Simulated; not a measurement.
`F[SiH](Cl)C(F)(F)F` → tetrafluoromethane + `[SiH]Cl` at 700 K and 1 bar (silylene formation by 1,1-elimination).

Program: an electronic-structure code. Geometries: PBE0-D4/def2-TZVP. ΔE: electronic, gas phase. CCSD(T)/CBS is the MP2 limit (def2-TZVPP, def2-QZVPP) plus CCSD(T) − MP2 in def2-TZVPP, frozen cores. This one scheme is used for every species.

```tsv
species	CCSD(T)/CBS energy (Eh)	H − E (kJ/mol)	S (J/(mol·K))
`F[SiH](Cl)C(F)(F)F`	-1186.79275	152.1	491.8
`FC(F)(F)F`	-437.22722	89.7	326.8
`[SiH]Cl`	-749.43948	49.2	290.2
```

H − E and S are ideal-gas, rigid-rotor, harmonic terms from PBE0-D4/def2-TZVP, for one conformer and one mirror image of each species. 1 Eh = 2625.50 kJ/mol, R = 8.31446 J/(mol·K).

Task: By hand: ΔE, ΔH, ΔS and ΔG.

Result: ΔE = (-437.22722) + (-749.43948) − (-1186.79275) = 0.12605 Eh = 330.9 kJ/mol. Δ(H − E) = 89.7 + 49.2 − 152.1 = -13.2, so ΔH = 317.7 kJ/mol. ΔS = 326.8 + 290.2 − 491.8 = 125.2 J/(mol·K). ΔG = 317.7 − 700 × (125.2)/1000 = 230.1 kJ/mol.

Task: By hand: the equilibrium constant, and the temperature at which ΔG would vanish if ΔH and ΔS stayed fixed.

Result: log₁₀ K = −ΔG/(RT ln 10) = -17.2. ΔG = 0 at ΔH/ΔS = 2538 K, far beyond where these terms or the molecules hold.

The number of gas molecules changes by +1, which sets the sign of ΔS. A doubt of 5 kJ/mol in ΔE shifts log₁₀ K by 0.4 here. Other conformers and mirror images would add mixing entropy, several J/(mol·K) or more a flexible species. Modes under 60 cm⁻¹, often nearly free rotors, make the harmonic entropy too high. These are equilibria of isolated gas molecules and say nothing of rates. Largest T1 diagnostic: 0.013 (customary marks: 0.02 for closed shells, 0.045 for open ones).

Wall-clock times of runs on species here (3 to 8 atoms): PBE0-D4/def2-TZVPP single point (3 runs), 0.91 to 4.1 s each on 2 to 4 threads; CCSD(T)/def2-QZVPP single point, 16 s on 2 threads; CCSD(T)/def2-TZVPP single point (3 runs), 2.2 s to 5.8 min each on 2 to 4 threads; PBE0-D4/def2-TZVP vibrational analysis (3 runs), 11 s to 2.7 min each on 2 to 4 threads. The processor wasn't recorded. The program was a development build.
